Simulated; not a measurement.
Cu(AsH3)Ph (C6H8AsCu). Charge 0, multiplicity 1. Geometry r2SCAN-D4/def2-SVP, basis def2-TZVP.

```xyz
16

Cu    0.499   -1.038   -1.299
As    1.153   -2.339   -3.066
H     2.213   -3.408   -2.908
H     1.749   -1.690   -4.297
H     0.149   -3.202   -3.800
C    -0.045    0.071    0.135
C     0.858    0.493    1.136
C     0.464    1.322    2.193
C    -0.861    1.759    2.286
C    -1.782    1.359    1.313
C    -1.376    0.531    0.260
H     1.907    0.172    1.097
H     1.196    1.628    2.949
H    -1.173    2.407    3.111
H    -2.823    1.695    1.374
H    -2.128    0.240   -0.484
```

| run | HOMO (eV) | LUMO (eV) |
| --- | --- | --- |
| A | -5.20 | -1.74 |
| B | -5.07 | -1.41 |
| C | -8.21 | 1.25 |
| D | -8.52 | 1.35 |
| E | -4.99 | -1.57 |
| F | -6.07 | -0.77 |

LC-ωPBE has ω = 0.4 bohr⁻¹.

Q: The runs used LC-ωPBE, LDA (SPW92), PBE, PBE0, r2SCAN, ωB97X-V. Estimate which is which.

A: A LDA (SPW92) (0 % exact exchange); B r2SCAN (0 % exact exchange); C ωB97X-V (range-separated); D LC-ωPBE (range-separated); E PBE (0 % exact exchange); F PBE0 (25 % exact exchange). Exact exchange lowers occupied and raises empty levels; among semilocal functionals meta-GGAs tend to open the gap a little, and such runs are hard to tell apart. The gap grows from 3.42 eV (PBE) to 9.87 eV (LC-ωPBE). The restricted singlet is unstable towards broken spin symmetry in Hartree–Fock (as tested in another run); at LDA (SPW92)/def2-TZVP, r2SCAN-D4/def2-TZVP, ωB97X-V/def2-TZVP, LC-ωPBE/def2-TZVP and others this wasn't settled.

Timing: 6 timed runs behind this (inputs of 16 atoms) took 8 to 17 s of wall time each (median 9 s), on one NVIDIA H100 GPU, with 2 threads of AMD EPYC 7R13. Of these: LC-wPBE/def2-TZVP single point, 8.5 s; r2SCAN-D4/def2-TZVP single point, 9.6 s; wB97X-V/def2-TZVP single point, 17 s. The times give a sense of scale, and aren't a controlled comparison. The hosts and some GPUs were shared, so the times are rough. The program was a development build.
